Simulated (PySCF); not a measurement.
H$_{4}$F$_{2}$GaNO (SMILES N.[OH][Ga]([F])[F]), singlet, geometry from GFN2-xTB (such geometries of metal compounds can be far from the true shape); HF/6-31G, polarisability in PySCF.

The PySCF input:
```python
from pyscf import gto, scf
from pyscf.prop import polarizability

mol = gto.M(
    atom='''
Ga   -0.147808    0.048753    0.140181
F     0.118324    1.771650    0.140145
F     0.516247   -0.813431    1.503679
O    -1.548398   -0.591297   -0.655578
H    -2.402317   -0.643023   -0.233256
N     1.296081   -0.451301   -1.293384
H     1.880432   -1.218666   -0.965456
H     1.888303    0.352854   -1.496309
H     0.819107   -0.736999   -2.146701
''',
    basis='6-31g',
    charge=0,
    spin=0,
    verbose=3,
)

mf = scf.RHF(mol)
mf.kernel()
alpha = mf.Polarizability().polarizability()[2, 2]
print('alpha_zz =', alpha)
```

Task: Write the output that PySCF gives for this input, abridged.

Result: 
```
site-packages/pyscf/prop/efg/rhf.py:45: UserWarning: Module EFG is under testing
  warnings.warn('Module EFG is under testing')
site-packages/pyscf/prop/efg/dhf.py:30: UserWarning: Module EFG is under testing
  warnings.warn('Module EFG is under testing')
site-packages/pyscf/prop/zfs/uhf.py:40: UserWarning: Module ZFS is under testing
  warnings.warn('Module ZFS is under testing')
site-packages/pyscf/prop/gtensor/uhf.py:43: UserWarning: Module g-tensor is under testing
  warnings.warn('Module g-tensor is under testing')
site-packages/pyscf/prop/gtensor/uks.py:41: UserWarning: Module g-tensor is under testing
  warnings.warn('Module g-tensor is under testing')
site-packages/pyscf/prop/hfc/uks.py:35: UserWarning: Module HFC is under testing
  warnings.warn('Module HFC is under testing')
site-packages/pyscf/prop/magnetizability/rhf.py:39: UserWarning: Module magnetizability is under testing
  warnings.warn('Module magnetizability is under testing')
site-packages/pyscf/prop/magnetizability/uhf.py:37: UserWarning: Module magnetizability is under testing
  warnings.warn('Module magnetizability is under testing')
site-packages/pyscf/prop/magnetizability/rks.py:37: UserWarning: Module magnetizability is under testing
  warnings.warn('Module magnetizability is under testing')
site-packages/pyscf/prop/magnetizability/uks.py:39: UserWarning: Module magnetizability is under testing
  warnings.warn('Module magnetizability is under testing')
site-packages/pyscf/prop/polarizability/uhf.py:34: UserWarning: Module polarizability is under testing
  warnings.warn('Module polarizability is under testing')
site-packages/pyscf/prop/polarizability/rks.py:29: UserWarning: Module polarizability is under testing
  warnings.warn('Module polarizability is under testing')
site-packages/pyscf/prop/polarizability/uks.py:29: UserWarning: Module polarizability is under testing
  warnings.warn('Module polarizability is under testing')
converged SCF energy = -2253.5390395018
alpha_zz = 20.747498646451433
```
